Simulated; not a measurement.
The numbers below are computed, except where a source is named.
Species: Db5+. Configuration: [Rn] 5f14.

Code: a radial shooting solver on a logarithmic mesh with Libxc functionals. Model: non-relativistic Kohn-Sham, r2SCAN, spin-polarised, spherical densities, point nucleus; meta-GGA in the generalised Kohn-Sham scheme; relativity is left out, which matters for an element this heavy.

Energy parts (hartree):
part                       energy
total                 -35126.6184
kinetic                35120.5720
electron-nucleus      -83150.2969
Hartree                13443.5300
exchange-correlation    -540.4234

Orbitals (lengths in bohr, moments of r in powers of bohr; <r^-3> diverges for s and p1/2; r(max) is where P^2 peaks; r(90%) holds 90 % of the orbital's charge):
[
 {"orbital": "1s", "occ.": "2", "eigenvalue (hartree)": "-4863.945", "r(90%)": "0.0256", "r(max)": "0.009559", "<r^-3>": "-"},
 {"orbital": "2s", "occ.": "2", "eigenvalue (hartree)": "-869.4038", "r(90%)": "0.0917", "r(max)": "0.05151", "<r^-3>": "-"},
 {"orbital": "2p", "occ.": "6", "eigenvalue (hartree)": "-844.6740", "r(90%)": "0.0813", "r(max)": "0.03982", "<r^-3>": "42500"},
 {"orbital": "3s", "occ.": "2", "eigenvalue (hartree)": "-230.6317", "r(90%)": "0.215", "r(max)": "0.1380", "<r^-3>": "-"},
 {"orbital": "3p", "occ.": "6", "eigenvalue (hartree)": "-218.2025", "r(90%)": "0.207", "r(max)": "0.1290", "<r^-3>": "9915"},
 {"orbital": "3d", "occ.": "10", "eigenvalue (hartree)": "-194.9969", "r(90%)": "0.185", "r(max)": "0.1001", "<r^-3>": "1827"},
 {"orbital": "4s", "occ.": "2", "eigenvalue (hartree)": "-63.94938", "r(90%)": "0.436", "r(max)": "0.2957", "<r^-3>": "-"},
 {"orbital": "4p", "occ.": "6", "eigenvalue (hartree)": "-57.91564", "r(90%)": "0.437", "r(max)": "0.2914", "<r^-3>": "2741"},
 {"orbital": "4d", "occ.": "10", "eigenvalue (hartree)": "-46.61260", "r(90%)": "0.436", "r(max)": "0.2777", "<r^-3>": "472.0"},
 {"orbital": "4f", "occ.": "14", "eigenvalue (hartree)": "-30.79393", "r(90%)": "0.421", "r(max)": "0.2302", "<r^-3>": "130.2"},
 {"orbital": "5s", "occ.": "2", "eigenvalue (hartree)": "-16.03480", "r(90%)": "0.862", "r(max)": "0.5886", "<r^-3>": "-"},
 {"orbital": "5p", "occ.": "6", "eigenvalue (hartree)": "-13.48514", "r(90%)": "0.895", "r(max)": "0.6004", "<r^-3>": "717.0"},
 {"orbital": "5d", "occ.": "10", "eigenvalue (hartree)": "-8.91074", "r(90%)": "0.982", "r(max)": "0.6271", "<r^-3>": "107.9"},
 {"orbital": "5f", "occ.": "14", "eigenvalue (hartree)": "-3.30389", "r(90%)": "1.29", "r(max)": "0.6960", "<r^-3>": "19.81"},
 {"orbital": "6s", "occ.": "2", "eigenvalue (hartree)": "-3.85852", "r(90%)": "1.89", "r(max)": "1.236", "<r^-3>": "-"},
 {"orbital": "6p", "occ.": "6", "eigenvalue (hartree)": "-3.08342", "r(90%)": "2.07", "r(max)": "1.328", "<r^-3>": "122.4"}
]

The highest occupied level is 6p at -83.904 eV. The density falls to 0.001 e/bohr^3 at r = 3.00 bohr. The electron density at the nucleus is 8.392e+05 e/bohr^3.

Timing: the calculation behind this took 0.48 s of wall time on one thread (processor not recorded).
